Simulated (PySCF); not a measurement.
A PySCF script (with the pyscf-properties extension) for the NMR shieldings of `C=[C](F)[GeH2][F]`, C2H4F2Ge, on a GFN2-xTB geometry:

```python
import basis_set_exchange as bse
import numpy as np
from pyscf import gto, dft
from pyscf.prop import nmr

atoms = """
C    -1.593501   -0.101864    0.191020
C    -0.511834    0.481706   -0.291322
F    -0.629110    1.603444   -1.046805
Ge    1.356953   -0.066964   -0.058275
F     1.218713   -1.517495    0.901488
H    -2.585517    0.278467    0.007813
H    -1.487885   -0.990365    0.788186
H     2.194714    0.846272    0.791094
H     2.051028   -0.527208   -1.308378
"""
names = dict.fromkeys(["C", "F", "Ge", "H"], "pcSseg-1")
basis = {el: gto.basis.parse(bse.get_basis(n, elements=[el], fmt="nwchem")) for el, n in names.items()}
mol = gto.M(atom=atoms, basis=basis, charge=0, verbose=0)
mf = dft.RKS(mol, xc="PBE0")
mf.grids.level = 2
mf.grids.alignment = dft.numint.BLKSIZE   # the property module wants whole blocks of grid points
mf.conv_tol = 1e-9
mf.kernel()

calc = nmr.RKS(mf)   # GIAO
C = mf.mo_coeff
Co = C[:, mf.mo_occ > 0]
resp = mf.gen_response(singlet=True, hermi=2)
def vind(x):   # induced exchange potential for any number of trial vectors
    d = np.einsum("pi,xij,qj->xpq", C, 2 * x.reshape(-1, C.shape[1], Co.shape[1]), Co, optimize=True)
    return np.einsum("xpq,pi,qj->xij", resp(d - d.transpose(0, 2, 1)), C, Co, optimize=True).ravel()
mo1, _ = nmr.rhf.solve_mo1(calc, with_cphf=vind)
sigma = calc.kernel(mo1)
for i, s in enumerate(sigma):   # ppm
    w = np.linalg.eigvalsh((s + s.T) / 2)
    print("%2d %-2s iso %8.1f  s11 %8.1f  s22 %8.1f  s33 %8.1f" % (i, mol.atom_pure_symbol(i), w.mean(), *w))
```

**Question.** What does it print?

**Answer.** 
```
 0 C  iso     71.8  s11    -50.2  s22    101.7  s33    163.9
 1 C  iso     11.1  s11    -84.6  s22     55.2  s33     62.8
 2 F  iso    271.5  s11    154.6  s22    271.2  s33    388.8
 3 Ge iso   1358.9  s11   1223.6  s22   1334.3  s33   1518.8
 4 F  iso    431.7  s11    397.6  s22    417.2  s33    480.4
 5 H  iso     25.7  s11     22.0  s22     24.9  s33     30.2
 6 H  iso     26.1  s11     23.4  s22     24.4  s33     30.6
 7 H  iso     26.1  s11     19.9  s22     21.4  s33     37.2
 8 H  iso     26.2  s11     19.9  s22     21.4  s33     37.2
```

These numbers come from an equivalent density-fitted implementation of the same equations, which agrees with the script to about 0.01 ppm for H and up to a few tenths of a ppm for heavy atoms, so last digits may differ.

Relativistic effects, spin–orbit coupling among them, are left out; they matter for Ge and for the light atoms bonded to it.

Size and cost of the density-fitted run: 129 basis functions, 20 s wall time on 1 thread of an Arm Neoverse N1, shared host; peak memory 0.59 GiB.
